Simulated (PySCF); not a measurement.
**Ionisation energy of U⁶⁰⁺ by level of theory**

U⁶⁰⁺ [Ar] 3d10 4s2 4p2 (3P) → U⁶¹⁺ [Ar] 3d10 4s2 4p1 (2P), as a difference of total energies. All numbers are calculated (PySCF 2.14, the spin-free X2C one-electron Hamiltonian (Gaussian nucleus), in an uncontracted even-tempered set (18 s from 9.2 bohr⁻², ratio 2.5; 14 p from 12 bohr⁻², ratio 2.5; 7 d from 21 bohr⁻², ratio 2.5; 4 f from 56 bohr⁻², ratio 2.7; 4 g from 84 bohr⁻², ratio 2.7)). Correlated levels: outer shells: [Ne] frozen; virtual orbitals above 40 to 60 times the deepest correlated orbital energy dropped. The calculations carry no spin-orbit coupling.

```json
{"method": "UHF", "ionisation energy (eV)": "3999.6"}
{"method": "LDA", "ionisation energy (eV)": "4002.1"}
{"method": "PBE", "ionisation energy (eV)": "4001.5"}
{"method": "PBE0", "ionisation energy (eV)": "4001.3"}
{"method": "r2SCAN", "ionisation energy (eV)": "4001.7"}
{"method": "B3LYP", "ionisation energy (eV)": "4002.1"}
{"method": "BP86", "ionisation energy (eV)": "4001.8"}
```

Estimate what SCS-MP2 (outer shells) gives.

4000.6 eV, closest to PBE0 among the rows shown.

Estimate what MP2 (outer shells) gives.

4000.9 eV, closest to PBE0 among the rows shown.

Spin-orbit coupling is strong in these open shells (close to jj coupling). The scalar numbers leave it out and a first-order estimate fails, so it can dominate the gap to the real levels.

Breit and QED terms and the two-electron picture change are absent.

For comparison: 4214 ± 10 eV (theoretical estimate listed by NIST; NIST Atomic Spectra Database, ionization energies).
